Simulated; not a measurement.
Input (RI-MP2/def2-QZVPP): A basis named .json is the Basis Set Exchange file of that set.

Input:
```yaml
crystal:
  periodic: [false, false, false]
  atoms:
    - {symbol: Ge, position_ang: [0.06687803, -0.59132990, -0.00140343]}
    - {symbol: O, position_ang: [1.70323732, -0.62966900, -0.36875830]}
    - {symbol: Cl, position_ang: [-0.84841036, 1.54454633, 0.15527826]}
    - {symbol: H, position_ang: [-0.94737056, -1.17697927, -1.04822927]}
    - {symbol: H, position_ang: [-0.39564896, -1.12039959, 1.40347513]}
basis:
  gaussian:
    orbitals: def2-QZVPP.json
    fitting: {mean_field: def2-universal-jkfit, correlation: def2-QZVPP-RIFIT.json}
total_charge: -1
magnetization: {spin_polarized: false}
correlation: {method: mp2, electrons: outside_noble_gas}
```

Output:

```
WARN dft: RAYON_NUM_THREADS=1 ignored (pool sized by the plan → 1); use --threads N
Functional definition: HF
integrals: 0.34 GiB planned
507 factors; integrals over basis functions are off by at most 2.8e0 eV
mean field: 0.88 GiB planned
mean field evaluation 1: about -71048.4718 eV, gradient 3.2e1 eV
mean field evaluation 2: about -71049.2579 eV, gradient 3.0e1 eV
mean field evaluation 4: about -71050.7246 eV, gradient 1.1e0 eV
mean field evaluation 8: about -71050.7259 eV, gradient 2.9e-6 eV
mean field -71050.72590985 eV, -2611.0660172753 hartree, gradient 2.9e-6 eV, S^2 0.000000; 0 other end points of the search recorded, 0 dependent functions left out
20 core orbitals not correlated
718 factors; their error is unknown
reference -71050.72590985 eV, -2611.0660172753 hartree; 10, 10 occupied and 246, 246 virtual orbitals, 718 factors
second order -16.90661114 eV of doubles, -0.00000000 eV of singles
Total energy: -71067.63252099 eV, -2611.6873237751 hartree
```
